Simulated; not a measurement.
**Molecular dynamics of ClH3Sn**

input.yaml

```yaml
crystal:
  periodic: [false, false, false]
  atoms:
    - { symbol: Sn, position_ang: [0.02343, -0.039944, 0.0167] }
    - { symbol: H, position_ang: [-0.022642, 0.039492, 1.738209] }
    - { symbol: H, position_ang: [1.631276, 0.039501, -0.60021] }
    - { symbol: Cl, position_ang: [-1.096685, 1.900327, -0.775452] }
    - { symbol: H, position_ang: [-0.849179, -1.392576, -0.600547] }
basis:
  gaussian: { orbitals: def2-SVP }
hamiltonian:
  xc: pbe
  dispersion: d4
md:
  timestep: 1.0
  n_steps: 166
  ensemble: nvt_langevin
  temperature: 1000.0
  initial_velocities: maxwell_boltzmann
  seed: 718996
  friction: 0.001
  temperature_schedule:
    - { n_steps: 41, end_temperature: 1000.0 }
    - { n_steps: 125, end_temperature: 10.0 }
```

Command:

```bash
$ dft run input.yaml --threads 1 --pin off --max-ram 2048MiB --backend cpu --events-out ev --progress --plain --runs-dir out
```

It starts from a relaxed structure.

Output, in part (step lines, the closing report, with atoms numbered from 0):

```
md step     0: t =     0.00 fs  T =   800.0 K (target 1000.0 K)  F+E_penalty+E_count = -18393.91415716 eV  E_kin = 0.517040 eV  (21 SCF iters)
[... lines left out ...]
Total energy: -18393.51862476 eV, -675.9493418852 hartree
Atom 0 at     0.157473     0.077368     0.078473 Å, force     0.075347    -2.095901    -1.838192 eV/Å
Atom 1 at     0.416254     0.978263     1.351101 Å, force     0.585542     1.368474     2.115873 eV/Å
Atom 2 at     1.701088    -0.098688    -0.919917 Å, force    -1.130597    -0.101499     0.625375 eV/Å
Atom 3 at    -1.298110     1.485568    -1.126134 Å, force    -0.233604     0.067315    -0.326492 eV/Å
Atom 4 at    -0.802891    -1.386483     0.627986 Å, force     0.703312     0.761610    -0.576565 eV/Å
Dipole moment:     0.309430    -0.284490     0.253101 e Å
```

The steps, from the saved trajectory:

```tsv
time (fs)	T (K)	potential energy less start (eV)
0.0	800	0.000
5.0	325	0.329
10.0	634	0.128
15.0	289	0.362
20.0	544	0.179
25.0	426	0.215
30.0	405	0.217
35.0	550	0.108
40.0	225	0.285
45.0	523	0.089
50.0	259	0.282
55.0	532	0.078
60.0	270	0.278
65.0	478	0.165
70.0	386	0.203
75.0	327	0.242
80.0	438	0.146
85.0	200	0.317
90.0	609	0.062
95.0	151	0.364
100.0	519	0.096
105.0	254	0.292
110.0	456	0.176
115.0	360	0.238
120.0	311	0.273
125.0	536	0.120
130.0	152	0.370
135.0	527	0.124
140.0	131	0.374
145.0	588	0.057
150.0	300	0.254
155.0	418	0.182
160.0	372	0.216
165.0	196	0.335
```

All steps were run. The schedule's set-point averaged 339 K over the second half and the system 362 K. A run of 0.17 ps of so small a system gives no equilibrium averages.

The same pairs are bonded in the first frame and the last. Pairs count as bonded within 1.25 times the sum of covalent radii (0.12 Å more for H–H).

Last frame:

```xyz
5
Properties=species:S:1:pos:R:3
Sn 0.158 0.077 0.079
H 0.416 0.978 1.351
H 1.701 -0.099 -0.920
Cl -1.298 1.486 -1.126
H -0.803 -1.387 0.628
```

Time of the run: 2.8 min on 1 thread of Arm Neoverse V2, on a shared host, peak memory 0.098 GiB.
